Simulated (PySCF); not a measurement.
Isomers of C5H7FNP. Method: PySCF, PBE0-D3(BJ)/def2-SVP geometry optimisation, gas phase. One conformer each; no zero-point energy, no entropy. No frequencies were run at this level. Point groups hold within 0.08 Å.

Problem. Order them by energy at this level, lowest first, and give relative energies in kcal/mol.
A. `[CH3:1][CH2:2][n:3]1[cH:4][p:5][c:6]([F:7])[cH:8]1` with C1–C2–N3–C4 -92°
B. `C#C/P=C(\F)N(C)C`

Solution. A (0.0), B (57.7).

As drawn, the lower has an aromatic ring, which the higher lacks; the higher has a C≡C bond, which the lower lacks.

```tsv
SMILES	E (Eh)	E rel (kcal/mol)	dipole (D)	point group	A, B, C (MHz)
CCn1cpc(F)c1	-689.80706	0.0	4.81	C1	3297, 1162, 926.4
C#C/P=C(\F)N(C)C	-689.71510	57.7	4.44	C1	3704, 1086, 851.0
```

Problem. How do the relative energies change in single points at PBE0/pcSseg-1 (no added dispersion term) on the same geometries?

Solution. 
```json
{"SMILES": "CCn1cpc(F)c1", "PBE0-D3(BJ)/def2-SVP (kcal/mol)": "0.0", "PBE0/pcSseg-1 (kcal/mol)": "0.0", "shift": "0.0"}
{"SMILES": "C#C/P=C(\\F)N(C)C", "PBE0-D3(BJ)/def2-SVP (kcal/mol)": "57.7", "PBE0/pcSseg-1 (kcal/mol)": "54.7", "shift": "-3.0"}
```

Each column counts from its own lowest isomer. The order is unchanged; the largest shift is 3.0 kcal/mol.

Wall-clock times with 15 atoms in the input: PBE0/pcSseg-1 NMR shielding (2 runs), 28 to 59 s each; PBE0-D3(BJ)/def2-SVP geometry optimisation (2 runs), 94 s to 2.4 min each. They ran on one thread of Arm Neoverse N1 or Arm Neoverse V1. The times give a sense of scale, and aren't a controlled comparison. The hosts were shared with other jobs, which can slow a run.
